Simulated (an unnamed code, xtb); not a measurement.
PBE against PBE0 for SiI2, multiplicity 1. Each level is taken at its own relaxed geometries (xtb for GFN2-xTB; the unnamed code for the rest; where no basis is named, def2-TZVP with def2 ECPs; DFT functionals carry a dispersion term only where D3 is named).

The structure compared is the lowest at PBE0 among those that both levels reach and that pass the checks made (modes over 15 cm⁻¹, clear bonding, no singlet with degenerate open orbitals and, where defined, T1 under 0.022 for singlets or 0.03 for open shells and <S²> within 0.1 of the pure value). Its geometry at PBE:

```xyz
3

Si     0.0000    -1.0821     0.0000
I      0.0000     0.4632     1.9643
I      0.0000     0.4632    -1.9643
```
Charge 0, spin multiplicity 1.

```
quantity                               GFN2-xTB    PBE  PBE0
-------------------------------------  --------  -----  ----
mean I–Si bond (Å)                        2.500  2.499   [?]
highest mode (cm⁻¹)                         374    333   [?]
harmonic zero-point energy (kcal/mol)      1.15   1.06   [?]
```

Question: Estimate the withheld PBE0 values from the levels shown.

Answer: 
- mean I–Si bond (Å), PBE0: 2.475
- highest mode (cm⁻¹), PBE0: 348
- harmonic zero-point energy (kcal/mol), PBE0: 1.11

PBE − PBE0: mean I–Si bond (Å) +0.025; highest mode (cm⁻¹) -15; harmonic zero-point energy (kcal/mol) -0.05.

The ab initio and DFT runs are restricted. Only some starts were tried; other isomers or loose complexes may lie lower. Modes are matched by rank, not by symmetry. 

PBE0 is itself an approximate functional, so these are differences between two approximations. Differences are taken before rounding.
Bonds are judged by distance (1.2 times the sum of covalent radii, 1.32 for bridging hydrogen, 1.5 where pieces are held stiffly; atoms across a flat four-ring of two O, N, S or halogen bridges, and doubly bridged s-block atoms, are not joined).
